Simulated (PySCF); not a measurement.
The aim was a calculation of H2Si2, singlet, geometry from GFN2-xTB with PySCF with CAMB3LYP/def2-SVP.

The PySCF input:
```python
from pyscf import gto, scf, dft

mol = gto.Mole()
mol.atom = '''
    Si   -0.91380328   -0.11153540    0.26046109
    Si    1.17524954    0.09419139   -0.31114454
    H    -1.64248294    1.11469056   -0.16830397
    H    -2.01776468   -0.87187450    0.87787226
'''
mol.basis = 'def2-svp'
mol.verbose = 4
mol.build()

mf = dft.RKS(mol)
mf.xc = 'camb3lyp'
mf.omega = 0.6236
mf.kernel()
```

The log (banner, timings and long lists left out):

```
PySCF version 2.14.0

[INPUT] verbose = 4
[INPUT] num. atoms = 4
[INPUT] num. electrons = 30
[INPUT] charge = 0
[INPUT] spin (= nelec alpha-beta = 2S) = 0
[INPUT] symmetry False subgroup None
[INPUT] Mole.unit = angstrom
[INPUT] Symbol           X                Y                Z      unit          X                Y                Z       unit  Magmom
[INPUT]  1 Si    -0.913803280000  -0.111535400000   0.260461090000 AA   -1.726837930929  -0.210771359194   0.492200126206 Bohr   0.0
[INPUT]  2 Si     1.175249540000   0.094191390000  -0.311144540000 AA    2.220899758621   0.177995930392  -0.587977965754 Bohr   0.0
[INPUT]  3 H     -1.642482940000   1.114690560000  -0.168303970000 AA   -3.103842920870   2.106459872038  -0.318048408977 Bohr   0.0
[INPUT]  4 H     -2.017764680000  -0.871874500000   0.877872260000 AA   -3.813022629021  -1.647604019992   1.658938143753 Bohr   0.0

nuclear repulsion = 62.461366057427
number of shells = 22
number of NR pGTOs = 86
number of NR cGTOs = 46
basis = def2-svp
ecp = {}

******** <class 'pyscf.dft.rks.RKS'> ********
method = RKS
initial guess = minao
damping factor = 0
level_shift factor = 0
DIIS = <class 'pyscf.scf.diis.CDIIS'>
diis_start_cycle = 1
diis_space = 8
diis_damp = 0
SCF conv_tol = 1e-09
SCF conv_tol_grad = None
SCF max_cycles = 50
direct_scf = True
direct_scf_tol = 1e-13
XC library pyscf.dft.libxc version 7.1.2
    S. Lehtola, C. Steigemann, M. J. T. Oliveira, and M. A. L. Marques,  SoftwareX 7, 1–5 (2018)
XC functionals = camb3lyp
    T. Yanai, D. P. Tew, and N. C. Handy,  Chem. Phys. Lett. 393, 51 (2004)
radial grids:
    Treutler-Ahlrichs [JCP 102, 346 (1995); DOI:10.1063/1.469408] (M4) radial grids

becke partition: Becke, JCP 88, 2547 (1988); DOI:10.1063/1.454033
pruning grids: <function nwchem_prune>
grids dens level: 3
symmetrized grids: False
atomic radii adjust function: <function treutler_atomic_radii_adjust>
small_rho_cutoff = 0
Set gradient conv threshold to 3.16228e-05
Initial guess from minao.
tot grids = 57976
init E= -579.728398727937
  HOMO = -0.193403211728466  LUMO = -0.128420380341766  gap/eV = 1.76827
cycle= 1 E= -579.835939087549  delta_E= -0.108  |g|= 0.154  |ddm|= 1.94
  HOMO = -0.269019962131142  LUMO = -0.105282155296259  gap/eV = 4.45553
cycle= 2 E= -579.843273918559  delta_E= -0.00733  |g|= 0.131  |ddm|= 0.615
  HOMO = -0.261658543793321  LUMO = -0.077519964057299  gap/eV = 5.01067
cycle= 3 E= -579.851728232234  delta_E= -0.00845  |g|= 0.0182  |ddm|= 0.271
  HOMO = -0.25938654834383  LUMO = -0.0743840318019133  gap/eV = 5.03417
cycle= 4 E= -579.852014574218  delta_E= -0.000286  |g|= 0.00524  |ddm|= 0.0562
  HOMO = -0.260989535293688  LUMO = -0.0752954407736248  gap/eV = 5.05299
cycle= 5 E= -579.852032262159  delta_E= -1.77e-05  |g|= 0.000935  |ddm|= 0.0112
  HOMO = -0.260821835475083  LUMO = -0.0751884648401955  gap/eV = 5.05134
cycle= 6 E= -579.852033533448  delta_E= -1.27e-06  |g|= 0.000359  |ddm|= 0.00298
  HOMO = -0.260851972036788  LUMO = -0.0751731330652268  gap/eV = 5.05258
cycle= 7 E= -579.852033726138  delta_E= -1.93e-07  |g|= 0.000109  |ddm|= 0.0015
  HOMO = -0.260843384215774  LUMO = -0.0751491156470658  gap/eV = 5.05300
cycle= 8 E= -579.852033751553  delta_E= -2.54e-08  |g|= 2.84e-05  |ddm|= 0.000632
  HOMO = -0.260844317349386  LUMO = -0.0751520897109126  gap/eV = 5.05294
cycle= 9 E= -579.852033753734  delta_E= -2.18e-09  |g|= 6.79e-06  |ddm|= 0.000193
  HOMO = -0.26084350059323  LUMO = -0.0751513391262364  gap/eV = 5.05294
cycle= 10 E= -579.852033753813  delta_E= -7.91e-11  |g|= 2.6e-06  |ddm|= 3.05e-05
  HOMO = -0.260843692915379  LUMO = -0.0751517960504424  gap/eV = 5.05293
Extra cycle  E= -579.85203375382  delta_E= -7.28e-12  |g|= 1.21e-06  |ddm|= 8.43e-06
converged SCF energy = -579.85203375382
```

### Question
Find the mistake and give the fix.

### Answer
Omega was given in inverse ångström, but PySCF reads inverse bohr. The run ends without an error, but with the wrong result: -579.85203 Eh against -579.88516 Eh for the correct input (20.78 kcal/mol). Mend: drop the line or give bohr^-1.
```diff
 mf.xc = 'camb3lyp'
-mf.omega = 0.6236
 mf.kernel()
```
